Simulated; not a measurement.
A set of 12 reactions (group exchange), with CCSD(T)/CBS values in kJ/mol:

```
                                                                                          reaction      ΔE
                                                 `O=Cc1ccc[nH]1` + `C#N` → `N#Cc1ccc[nH]1` + `C=O`    32.1
                                                `C[BH][InH2]` + `O[SiH3]` → `CB[SiH2]O` + `[InH3]`    16.4
                                       `N=C(F)BS` + `C[O][AlH][Cl]` → `SB[O][AlH][Cl]` + `CC(=N)F`  -189.6
                                     `C[SiH](Cl)CN` + `OCO[SiH2]O` → `C[SiH](Cl)[SiH2]O` + `NCOCO`   181.3
                       `[SiH3]C[SiH]1[AlH][SiH2]1` + `C#CC` → `C#CC[SiH3]` + `C[SiH]1[AlH][SiH2]1`    11.6
                                                     `FB(S)S` + `N=CC1CO1` → `N=CB(F)S` + `SC1CO1`    96.0
`C[O][Zr]([CH3])([I])[I]` + `C[O][GeH]([F])[F]` → `CC[O][GeH]([F])[F]` + `[CH3][Zr]([OH])([I])[I]`   -46.3
                                      `[BH2][AlH][OH]` + `N=C[SeH]` → `[OH][AlH][BH][SeH]` + `C=N`  -142.0
                                                `CC1CO1` + `N[SiH](N)S` → `C[Si](N)(N)S` + `C1CO1`   -28.6
                                                         `BC(=N)CF` + `CCCl` → `BC(C)Cl` + `N=CCF`   -21.2
                                    `[CH3][Ga]([SH])[CH2]F` + `COBF` → `CCOBF` + `F[CH2][GaH][SH]`    24.5
                                     `NB(F)[SiH3]` + `N[CH2][GeH3]` → `N[B]([SiH3])[GeH3]` + `NCF`   145.7
```

Isolated molecules relaxed with PBE0-D4/def2-TZVP; ΔE leaves out vibrations. CBS: MP2 limit from def2 TZ/QZ plus the TZ coupled-cluster correction, frozen cores. This one scheme is used for every species. DFT in def2-TZVPP. B3LYP here is the variant with VWN-RPA as its local correlation; programs differ in this. Elements past krypton have def2 core potentials. For Ga, Ge, I, In, Se, Zr outer-core shells are correlated without core-valence functions, which leaves a few kJ/mol of doubt a bond. Scalar relativity is left out up to krypton. One conformer a species, not always the lowest. Close contacts that the SMILES don't draw, and that count in the energies: Cl···B 2.13 Å in `BC(C)Cl`.

Task: Give the mean, mean absolute and largest difference (level minus CCSD(T)/CBS, kJ/mol) for: r2SCAN-D4, ωB97M-V, B2PLYP, r2SCAN, PBE0, B3LYP, MP2/def2-TZVPP, SCS-MP2/def2-TZVPP, CCSD/def2-TZVPP, CCSD(T)/def2-TZVPP, HF/def2-QZVPP, MP2/def2-QZVPP, SCS-MP2/def2-QZVPP, CCSD/CBS(def2). (An estimate is asked.)

Result: the program gave:
```csv
level,mean,mean absolute,largest
r2SCAN-D4,-1.8,4.4,-8.5
ωB97M-V,-0.6,2.5,6.9
B2PLYP,1.1,2.9,8.8
r2SCAN,-1.8,4.4,-8.7
PBE0,-3.0,5.9,-20.0
B3LYP,0.3,5.4,14.2
MP2/def2-TZVPP,2.1,3.7,10.8
SCS-MP2/def2-TZVPP,2.7,3.6,7.8
CCSD/def2-TZVPP,0.8,2.4,4.8
CCSD(T)/def2-TZVPP,0.2,1.4,4.2
HF/def2-QZVPP,3.4,11.2,26.7
MP2/def2-QZVPP,2.0,4.0,12.1
SCS-MP2/def2-QZVPP,2.7,3.8,8.5
CCSD/CBS(def2),0.6,1.9,5.1
```

The largest T1 diagnostic in the set is 0.016, for `N=C(F)BS` (customary mark 0.02).

CCSD(T)/CBS is a level of theory with its own doubt, and the functionals carry their triple-zeta basis error, so these figures describe this set and don't rank the functionals.

Wall-clock times of runs on species here (3 to 14 atoms): PBE0-D4/def2-TZVPP single point (48 runs), 0.3 to 17 s each on 2 to 4 threads, plus one NVIDIA H100 GPU for 4 of the runs; B97M-V/def2-TZVPP single point (40 runs), 0.85 to 24 s each on 2 to 4 threads, plus one NVIDIA H100 GPU for 4 of the runs; wB97M-V/def2-TZVPP single point (48 runs), 0.95 to 24 s each on 2 to 4 threads, plus one NVIDIA H100 GPU for 4 of the runs; MP2/def2-QZVPP single point (43 runs), 4.3 to 42 s each on 2 to 4 threads, plus one NVIDIA H100 GPU for 4 of the runs; PBE0-D4/def2-TZVP relaxation (48 runs), 1.3 s to 4.6 min each on 2 to 4 threads, plus one NVIDIA H100 GPU for 4 of the runs; PBE0-D4/def2-TZVP vibrational analysis (39 runs), 3.6 s to 4.3 min each on 2 to 4 threads, plus one NVIDIA H100 GPU for 3 of the runs. They ran on various AMD EPYC, Arm Neoverse and Intel Xeon processors (where recorded). Some hosts and some GPUs were shared, and the program was a development build.
